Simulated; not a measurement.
Reactions of `BC(F)OC`.

Calculated with an electronic-structure code (gas phase, PBE0-D4/def2-TZVP geometries, no zero-point term in ΔE). CBS: MP2 limit from def2 TZ/QZ plus the TZ coupled-cluster correction, frozen cores. This one scheme is used for every species. DFT in def2-TZVPP. Elements past krypton have def2 core potentials. For Ga, Sn, Te outer-core shells are correlated without core-valence functions, which leaves a few kJ/mol of doubt a bond. Scalar relativity is left out up to krypton. Each species was taken in one conformer, which may not be the lowest. Close contacts that the SMILES don't draw, and that count in the energies: O···B 1.65 Å in `BC(O)OC`; Cl···B 2.15 Å in `BC(F)Cl`.

| reaction | r2SCAN-D4 (kcal/mol) | CCSD(T)/CBS(def2) (kcal/mol) |
| --- | --- | --- |
| `BC(F)OC` + `O[BH][SnH2][OH]` → `B[O][SnH2][BH]O` + `COCF` | -44.8 | -43.3 |
| `BC(F)OC` + H₂O → `BC(O)OC` + H–F | -4.5 | -2.8 |
| `BC(F)OC` + `COC(O)S` → `BSC(O)OC` + `COCF` | -33.3 | -31.0 |
| `BC(F)OC` + `[CH3][GaH][NH2]` → `B[NH][GaH][CH3]` + `COCF` | -37.5 | -37.1 |
| `BC(F)OC` + `[SiH3][SiH2][SnH3]` → `[BH2][SnH2][SiH2][SiH3]` + `COCF` | -2.2 | -3.5 |
| `BC(F)OC` + H₂Te → `COC(F)[TeH]` + BH₃ | 9.6 | 8.6 |
| `BC(F)OC` + `OB(S)Cl` → `BSB(O)Cl` + `COCF` | -23.2 | -22.6 |
| `BC(F)OC` + HCl → `BC(F)Cl` + CH₃OH | -3.1 | -0.6 |
| `BC(F)OC` + H₂ → `BCOC` + H–F | -18.1 | -21.0 |
| `BC(F)OC` + `O[SiH2]S` → `BO[SiH2]S` + `COCF` | -36.5 | -36.5 |

Largest T1 diagnostic: 0.016, for `B[O][SnH2][BH]O`.

Wall-clock times of runs on species here (2 to 13 atoms): PBE0-D4/def2-TZVPP single point (25 runs), 0.05 to 4.7 s each on 2 to 4 threads, plus one NVIDIA H100 GPU for one of the runs; PBE0-D4/def2-TZVP vibrational analysis (23 runs), 0.15 s to 3.2 min each on 2 to 4 threads. They ran on various AMD EPYC, Arm Neoverse and Intel Xeon processors (where recorded). Some hosts and some GPUs were shared, so the times are rough. The program was a development build.
